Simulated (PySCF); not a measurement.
An unknown is described by computed data only.

Elements present: C, H, O and Si. Monoisotopic mass: 150.0352 u.

| Item | Value |
| --- | --- |
| Polarisability | 125.3 au [B3LYP/def2-SVPD] |
| Rotational structure | rotational constants A, B, C: 3.069, 0.551, 0.503 GHz [PBE0-D3(BJ)/def2-SVP] |
| Triplet | lowest triplet excitation (Tamm–Dancoff): 5.70 eV [TDA B3LYP/def2-SVPD] |
| XPS | Si2p3/2 106.4, Si2p3/2 106.7, Si2p3/2 107.0, C1s 290.0, C1s 290.1, C1s 290.7, O1s 537.4, Si1s 1846.1, Si1s 1846.7, Si1s 1846.9 eV [ΔSCF SCAN, pcX-2 on the ionised atom, pcseg-1 elsewhere, spin-free X2C, 2p3/2 from a spin–orbit splitting computed afterwards within the 2p shell] |
| UV, first state | lowest singlet excitation: 6.22 eV (199 nm, f = 0.005) [TDDFT B3LYP/def2-SVPD] |
| 13C NMR | chemical shifts (computed TMS as zero) by class: 12.8 (1 C), 9.0 (1 C), -2.5 (1 C) ppm [GIAO KT3/pcSseg-1] |
| NMR, other nuclei | isotropic shieldings of nuclei other than C and H, by class: 306 (1 O), 358 (1 Si), 394 (1 Si), 470 (1 Si) ppm [GIAO KT3/pcSseg-1] |
| UV, strongest line | among the 10 lowest singlet transitions: S6 at 7.20 eV (172 nm, f = 0.150) [TDDFT B3LYP/def2-SVPD] |

Electronic properties: PySCF, gas phase, density fitting. Levels stand in brackets. Geometry: PBE0-D3(BJ)/def2-SVP, one conformer, isolated molecule. Each NMR value is the plain mean over a class of atoms that symmetry, rotation or inversion makes alike.

Question: Which formula fits the mass and the elements?

Answer: C3H14OSi3 (calculated 150.0352). No other formula that holds each of these elements comes within 0.0003 u with a fitting electron parity and a possible valence count.

Question: Propose a structure and show how it fits.

Answer: Numbering: `[CH3:1][CH2:2][Si@@H:3]([CH3:4])[O:5][SiH2:6][SiH3:7]`. Its formula, C3H14OSi3, gives 0 degrees of unsaturation, so no ring and no π bond. 3 carbons fall into 3 classes; from least to most shielded: sp3 carbon bound to silicon [C2] (12.8 ppm), methyl carbon [C1] (9.0 ppm), Si-methyl carbon [C4] (-2.5 ppm). The other shieldings belong to: 306 ppm, siloxane oxygen [O5]; 358 ppm, oxygen-bound silicon [Si3]; 394 ppm, oxygen-bound silicon [Si6]; 470 ppm, SiH3 silicon [Si7]. The core levels belong to: Si2p3/2 106.4 eV, SiH3 silicon [Si7]; Si2p3/2 106.7 eV, oxygen-bound silicon [Si3]; Si2p3/2 107.0 eV, oxygen-bound silicon [Si6]; C1s 290.0 eV, sp3 carbon bound to silicon [C2]; C1s 290.1 eV, Si-methyl carbon [C4]; C1s 290.7 eV, methyl carbon [C1]; O1s 537.4 eV, siloxane oxygen [O5]; Si1s 1846.1 eV, SiH3 silicon [Si7]; Si1s 1846.7 eV, oxygen-bound silicon [Si3]; Si1s 1846.9 eV, oxygen-bound silicon [Si6]. S1 is mainly HOMO→LUMO (weight 0.96); the largest Löwdin shares of the orbital it empties are 0.23 on the SiH3 silicon, 0.22 on an oxygen-bound silicon, 0.19 on the siloxane oxygen and 0.07 on an Si–H hydrogen, of the orbital it fills 0.29 on an oxygen-bound silicon, 0.19 on the SiH3 silicon, 0.09 on the siloxane oxygen and 0.08 on an Si–H hydrogen. The optimised geometry has point group C1 and is an asymmetric top. Structure: `CC[Si@@H](C)O[SiH2][SiH3]`. Computed isomers that give other values at the same levels: `CCC[SiH2]O[SiH2][SiH3]` (13C chemical shifts (computed TMS as zero) by class: 23.0 (1 C), 19.8 (1 C), 18.7 (1 C) ppm); `CCOC([SiH3])([SiH3])[SiH3]` (rotational constant A: 1.501 GHz; this holds for the one conformer computed); `CCC[SiH2][SiH2]O[SiH3]` (13C chemical shifts (computed TMS as zero) by class: 26.9 (1 C), 21.5 (1 C), 13.4 (1 C) ppm). The assignments are read from this structure; whether some other isomer fits the data as well wasn't checked. The mirror image fits equally.

Conformer computed: `[CH3:1][CH2:2][Si@@H:3]([CH3:4])[O:5][SiH2:6][SiH3:7]`: C1–C2–Si3–C4 62°, C2–Si3–O5–Si6 -108°, Si3–O5–Si6–Si7 -166°.

Time and hardware: 7 timed runs behind this (inputs of 21 atoms) needed 48 s to 12 min of wall time each (median 4.4 min), on one thread of various Arm Neoverse and Intel Xeon processors. For example: KT3/pcSseg-1 NMR shielding (3 runs), 48 s to 2.4 min each; PBE0-D3(BJ)/def2-SVP geometry optimisation (2 runs), 4.4 to 5.8 min each; TDDFT B3LYP/def2-SVPD, 12 min. This isn't a like-for-like benchmark. The hosts were shared, so the times are rough.
